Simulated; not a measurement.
The numbers below are computed, except where a source is named.
Ge30+, configuration [He]. Code: a radial shooting solver on a logarithmic mesh with Libxc functionals. Model: scalar-relativistic Kohn-Sham, LDA (Slater exchange, Perdew-Wang correlation), spin-polarised, spherical densities, finite nucleus; Fermi nuclear charge, rms radius 4.0742 fm.

Radial electron density D(r) = 4 pi r^2 rho(r):

r (bohr)  D(r) (e/bohr)
0.003104          2.324
0.003613          3.023
0.004207          3.912
0.004897          5.030
0.005701          6.422
0.006584          8.031
0.007665          10.07
0.008923          12.49
0.01039           15.29
0.01209           18.43
0.01408           21.83
0.01639           25.32
0.01908           28.67
0.02221           31.58
0.02565           33.58
0.02986           34.55
0.03477           34.03
0.04047           31.87
0.04712           28.14
0.05485           23.21
0.06386           17.68
0.07434           12.28
0.08654           7.658
0.09995           4.365
0.1164            2.094
0.1355           0.8494
0.1577           0.2834
0.1836          0.07530

D(r) has 1 maximum, at r = 0.0306 bohr.

The calculation behind this took 0.04 s on one thread (processor not recorded).
